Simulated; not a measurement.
All-electron atom: the protactinium ion Pa+ in [Rn] 5f1 6d2 7s1 (not the ground configuration). Calculated with a radial shooting solver on a logarithmic mesh with Libxc functionals: Dirac Kohn-Sham, BLYP, spin-unpolarised, spherical densities, point nucleus; open shells fill j = l - 1/2 first.

Unscreened Slater integrals over Kohn-Sham orbitals (cm^-1). Large and small components are both included. Empty in this configuration: 5f7/2.

integral          value
F0(6d3/2,6d3/2)   70389
F2(6d3/2,6d3/2)   36990
F0(6d3/2,7s1/2)   58768
G2(6d3/2,7s1/2)   21410
F0(6d3/2,5f5/2)   85911
F2(6d3/2,5f5/2)   30602
G1(6d3/2,5f5/2)   20815
G3(6d3/2,5f5/2)   14950
F0(6d3/2,6p3/2)   81994
F2(6d3/2,6p3/2)   39286
G1(6d3/2,6p3/2)   44194
G3(6d3/2,6p3/2)   27560
F0(6d3/2,5f7/2)   85493
F2(6d3/2,5f7/2)   31096
G3(6d3/2,5f7/2)   15661
G5(6d3/2,5f7/2)   11573
F0(7s1/2,7s1/2)   52779
F0(7s1/2,5f5/2)   65852
G3(7s1/2,5f5/2)  5000.7
F0(7s1/2,6p3/2)   63922
G1(7s1/2,6p3/2)  7594.0
F0(7s1/2,5f7/2)   65655
G3(7s1/2,5f7/2)  5303.0
F0(5f5/2,5f5/2)  136940
F2(5f5/2,5f5/2)   67133
F4(5f5/2,5f5/2)   43373
F0(5f5/2,6p3/2)  114850
F2(5f5/2,6p3/2)   52514
G2(5f5/2,6p3/2)   37078
G4(5f5/2,6p3/2)   26999
F0(5f5/2,5f7/2)  135150
F2(5f5/2,5f7/2)   66146
F4(5f5/2,5f7/2)   42700
G2(5f5/2,5f7/2)   66084
G4(5f5/2,5f7/2)   42667
G6(5f5/2,5f7/2)   31133
F0(6p3/2,6p3/2)  104180
F2(6p3/2,6p3/2)   56915
F0(6p3/2,5f7/2)  113870
F2(6p3/2,5f7/2)   52630
G2(6p3/2,5f7/2)   37990
G4(6p3/2,5f7/2)   27527
F0(5f7/2,5f7/2)  133430
F2(5f7/2,5f7/2)   65234
F4(5f7/2,5f7/2)   42085
F6(5f7/2,5f7/2)   30697

Cost: the run behind this took 0.3 s of wall time on one thread (processor not recorded).
